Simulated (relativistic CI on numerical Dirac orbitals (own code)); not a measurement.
Hyperfine structure of Th LXXIV, mass number 229

Calculated at this level of theory: Dirac-Coulomb-Breit CI, orbitals from a KLI potential per configuration, model QED, unscaled Slater integrals (own radial code, finite nucleus).

Configuration list (outside the closed core [Ne]): 3s2.3p5, 3s2.3p4.3d, 3s.3p6, 3s.3p5.3d, 3s.3p4.3d2, 3p6.3d, 3s2.3p3.3d.4p, 3s2.3p4.4s, 3s.3p4.3d.4s, 3p6.4s, 3s2.3p4.4p, 3p6.4p, 3s2.3p3.3d2, 3s2.3p2.3d3, 3s.3p3.3d3, 3s2.3p2.3d2.4s, 3s2.3p2.3d2.4p. Double excitations out of closed p, d and f shells are left out; levels of such configurations are missing from the list, as are those of other unlisted configurations, and high levels can miss mixing partners.

Nuclear spin I = 5/2, μ = 0.46 μN, Q = 3.11 b (tables of Stone and Pyykkö). The electronic factors are computed for point nuclear moments, without core polarisation or the Bohr-Weisskopf and QED corrections.

| Level | E (Ry) | A (GHz) | B (GHz) |
| --- | --- | --- | --- |
| 3s2.3p5 2P°_3/2 | 0.0000 | 78.29 | -2790 |
| 3s2.3p4.3d 4P_1/2 | 23.0866 | 117.3 |  |
| 3s2.3p4.3d 2D_3/2 | 25.1418 | 45.04 | 1790 |
| 3s2.3p4.3d 4F_9/2 | 37.0542 | 44.21 | 671 |
| 3s2.3p4.3d 2P_1/2 | 37.9152 | -60.99 |  |
| 3s2.3p4.3d 2D_5/2 | 39.8574 | 22.57 | 3310 |
| 3s2.3p4.3d 2D_5/2 | 40.8857 | 32.44 | -2710 |

Levels with J = 0, under 50 % of one LS term, or S terms without an open s electron are left out. Small factors come from cancelling terms and can be off by tens of per cent or more.

At this charge energies of transitions that change n are usually good to better than 1 %, and those within a shell (Δn = 0) to a few per cent.

(1) Give the hyperfine levels of 3s2.3p5 2P°_3/2 relative to its centre of gravity.

Answers

(1) With K = F(F + 1) − I(I + 1) − J(J + 1), E = AK/2 + B[¾K(K + 1) − I(I + 1)J(J + 1)]/[2I(2I − 1)J(2J − 1)]: F = 1: -2364, F = 2: 24.62, F = 3: 1515, F = 4: -404 GHz.

LS names give the leading component of a level, which can be under half, so a name can repeat, a term be missing and a line seem to break the LS rules.

The run behind this needed 1.3 s on one thread of Arm Neoverse V2. The host was shared, so the time is rough.
